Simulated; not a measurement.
Cl II, 16 electrons, occupied as [Ne] 3s2 3p4.

Calculated with a radial shooting solver on a logarithmic mesh with Libxc functionals: Dirac Kohn-Sham, LDA (Slater exchange, Perdew-Zunger correlation), spin-unpolarised, spherical densities, finite nucleus; open shells are shared between the two j in proportion to 2j + 1; Fermi nuclear charge, rms radius 3.3654 fm.

Energy parts (eV):
total: -12506.437
kinetic: 12562.738
electron-nucleus: -29682.439
Hartree: 5330.359
exchange-correlation: -717.095

Orbitals (lengths in bohr, moments of r in powers of bohr; <r^-3> diverges for s and p1/2; r(90%) holds 90 % of the orbital's charge):
| orbital | occ. | eigenvalue (eV) | <r^-3> | <r^2> | r(90%) |
|---|---|---|---|---|---|
| 1s1/2 | 2 | -2754.734 | - | 0.01119 | 0.163 |
| 2s1/2 | 2 | -264.4914 | - | 0.2362 | 0.698 |
| 2p1/2 | 2 | -205.5591 | - | 0.2055 | 0.675 |
| 2p3/2 | 4 | -203.8642 | 101.3 | 0.2078 | 0.679 |
| 3s1/2 | 2 | -32.0598 | - | 2.570 | 2.25 |
| 3p1/2 | 1.33333 | -19.6076 | - | 3.421 | 2.65 |
| 3p3/2 | 2.66667 | -19.4616 | 8.788 | 3.452 | 2.66 |

The highest occupied level is 3p3/2 at -19.462 eV. For comparison, the ionisation energy in NIST's Atomic Spectra Database is 23.814 eV (measured). In exact Kohn-Sham theory the highest level is minus the ionisation energy, but local and semilocal functionals leave it too shallow, through self-interaction and a potential that decays too fast; potentials with the right tail come closer. The electron density at the nucleus is 3567 e/bohr^3.

Beside tabulated values, note that spin-unpolarised runs miss the spin-polarisation part of the exchange energy of open shells.

The calculation behind this needed 0.07 s on one thread (processor not recorded).
